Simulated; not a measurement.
Reading a saddle point

A first-order saddle point of C₂H₉AlS, closed shell, PBE0-D4/def2-TZVP, with one imaginary mode of 830i cm⁻¹:

```
13
angstrom
Al 0.1479 -0.0869 -0.1864
H 1.6687 0.2626 -0.8627
C 0.2893 -1.0019 1.5322
C -1.1991 -0.3385 -1.5751
H 1.3149 1.3713 -0.5082
S 0.3152 2.3434 0.1740
H 1.1517 -0.6635 2.1134
H -0.6073 -0.8332 2.1377
H 0.3914 -2.0834 1.3988
H -1.1509 -1.3473 -1.9977
H -2.2072 -0.2014 -1.1705
H -1.0744 0.3678 -2.4009
H 0.9597 2.2108 1.3454
```

Computed with an electronic-structure code (basis: def2-TZVPP and def2-QZVPP); correlated methods freeze the cores. Extrapolation: Hartree–Fock as exp(−7.88 √X), correlation as X^−2.97.

Which contacts change along the imaginary mode, and what lies on either side? (Judge from chemistry; the calculation decides.)

By the calculation: The step is C₂H₇Al ([CH3][AlH][CH3]) + H₂S → C₂H₇AlS ([CH3][Al]([CH3])[SH]) + H₂, with the molecules in contact on both sides. Shortening one way: Al1–S6, H2–H5; lengthening the same way: Al1–H2, H5–S6.
```
  pair  one side (Å)  saddle (Å)  other side (Å)
Al1–S6          2.58        2.46            2.20
 H2–H5          3.14        1.22            0.75
Al1–H2          1.61        1.70            2.58
 H5–S6          1.34        1.55            3.18
```

Which side is lower, and how far does the saddle lie above each? (An estimate is asked for; the value comes from the calculation.)

Computed: The side with Al1–S6, H2–H5 short is lower by 0.699 eV; the saddle lies 1.219 eV above it and 0.520 eV above the other (CCSD(T) at an estimated basis limit (MP2 extrapolated from triple and quadruple zeta, plus CCSD(T) − MP2 in triple zeta); electronic energies).

The T1 diagnostic stays at or below 0.011.

Exchanges of this kind with a chalcogen hydride build sulfide and selenide films.

Labels in which every atom is bracketed show which atoms are joined, not bond orders.

For scale, one of the runs: CCSD(T)/def2-TZVPP, 272 basis functions, launched by `dft run in.yaml --threads 4 --pin off --events-out ev --progress --plain --max-ram 9574MiB`. Hardware: 4 CPU threads of an Arm Neoverse V1, shared host. Wall time 2.4 min; peak host memory 6.8 GiB.
